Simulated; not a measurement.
Reactions of `[SiH3][O][Al]([SH])[Cl]`.

Isolated molecules relaxed with PBE0-D4/def2-TZVP; ΔE leaves out vibrations. CCSD(T)/CBS adds triple-zeta CCSD(T) − MP2 to the extrapolated MP2 energy (def2 sets, frozen cores). This one scheme is used for every species, atoms too. Functionals use def2-TZVPP. Open shells (•) are unrestricted, without spin–orbit coupling. Spin–orbit coupling would lower the free atoms: a little for Al, Cl, O, S, Si. def2 core potentials past Kr. Bonds to Br, Hf, Zr are less sure, by a few kJ/mol each and by 10 to 20 or more in all where they break to atoms, as the def2 sets lack core-valence functions. Scalar relativity is left out up to krypton. One conformer a species, not always the lowest.

| reaction | CCSD(T)/CBS(def2) (eV) |
| --- | --- |
| `[SiH3][O][Al]([SH])[Cl]` + `C=C[SiH](F)S[SiH2]Cl` → `[F][Al]([SH])[O][SiH3]` + `C=C[SiH](Cl)S[SiH2]Cl` | ? |
| `[SiH3][O][Al]([SH])[Cl]` + NH₃ → `[NH2][Al]([SH])[O][SiH3]` + HCl | ? |
| `[SiH3][O][Al]([SH])[Cl]` + `[Cl][Hf]([Cl])([Cl])[Br]` → `[SiH3][O][Al]([Cl])[Br]` + `[SH][Hf]([Cl])([Cl])[Cl]` | 0.24 |
| `[SiH3][O][Al]([SH])[Cl]` + `[CH3][Al]([OH])[OH]` → `[CH3][Al]([OH])[O][SiH3]` + `[OH][Al]([SH])[Cl]` | -0.04 |
| `[SiH3][O][Al]([SH])[Cl]` + HBr → `[SiH3][O][Al]([Cl])[Br]` + H₂S | -0.47 |
| `[SiH3][O][Al]([SH])[Cl]` + HCl → `[SH][Al]([Cl])[Cl]` + `O[SiH3]` | 0.00 |
| `[SiH3][O][Al]([SH])[Cl]` + H₂O → `[OH][Al]([Cl])[O][SiH3]` + H₂S | ? |
| `[SiH3][O][Al]([SH])[Cl]` → `[OH][Al]([SH])[Cl]` + `[SiH2]` | 3.56 |
| `[SiH3][O][Al]([SH])[Cl]` + `CC[O][Zr]([OH])([O]CC)[O]CC` → `[OH][Al]([SH])[O][SiH3]` + `CC[O][Zr]([Cl])([O]CC)[O]CC` | -0.28 |
| `[SiH3][O][Al]([SH])[Cl]` → Al• + Cl• + 4 H• + O• + S• + Si• | 31.86 |

Question: Fill in the missing values. (Estimate.)

Answer: Computed: `[SiH3][O][Al]([SH])[Cl]` + `C=C[SiH](F)S[SiH2]Cl` → `[F][Al]([SH])[O][SiH3]` + `C=C[SiH](Cl)S[SiH2]Cl`: +0.18 eV; `[SiH3][O][Al]([SH])[Cl]` + NH₃ → `[NH2][Al]([SH])[O][SiH3]` + HCl: +0.75 eV; `[SiH3][O][Al]([SH])[Cl]` + H₂O → `[OH][Al]([Cl])[O][SiH3]` + H₂S: -0.19 eV.

Largest T1 diagnostic: 0.018, for Al•.

Wall times of runs on species here (2 to 27 atoms): PBE0-D4/def2-TZVPP single point (23 runs), 0.2 to 6 s each on 2 to 11 threads, plus one NVIDIA H100 GPU for 4 of the runs; PBE0-D4/def2-TZVP relaxation (23 runs), 0.6 to 85 s each on 2 to 11 threads, plus one NVIDIA H100 GPU for 4 of the runs; CCSD(T)/def2-TZVPP single point (23 runs), 0.25 s to 5.2 min each on 2 to 11 threads, plus one NVIDIA H100 GPU for 4 of the runs; PBE0-D4/def2-TZVP vibrational analysis (19 runs), 0.8 s to 2.5 min each on 2 to 4 threads. They ran on various AMD EPYC, Arm Neoverse and Intel Xeon processors (where recorded). Some hosts and some GPUs were shared with other jobs. The program was a development build.
